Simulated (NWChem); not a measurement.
|  | SMILES | formula | geometry optimised at |
|---|---|---|---|
| A | [Cl][Mg][I] | MgICl | PBE0/def2-SVP |
| B | [OH][Zn][F] | ZnHOF | PBE-D3(BJ)/def2-SVP |
| C | [Cl][La]([Cl])[F] | LaCl2F | PBE0/def2-SVP |
| D | [CH3][Al]([F])[Br] | CH3AlBrF | PBE0/def2-SVP |

Task: Rank by static isotropic polarisability, lowest first, as NWChem gives it at PBE0/def2-SVPD; def2 core potentials past Kr. Flexible species stand in one conformer each, which need not be the lowest.

Result: B (25.6 bohr³), D (57.7 bohr³), C (69.9 bohr³), A (73.4 bohr³)
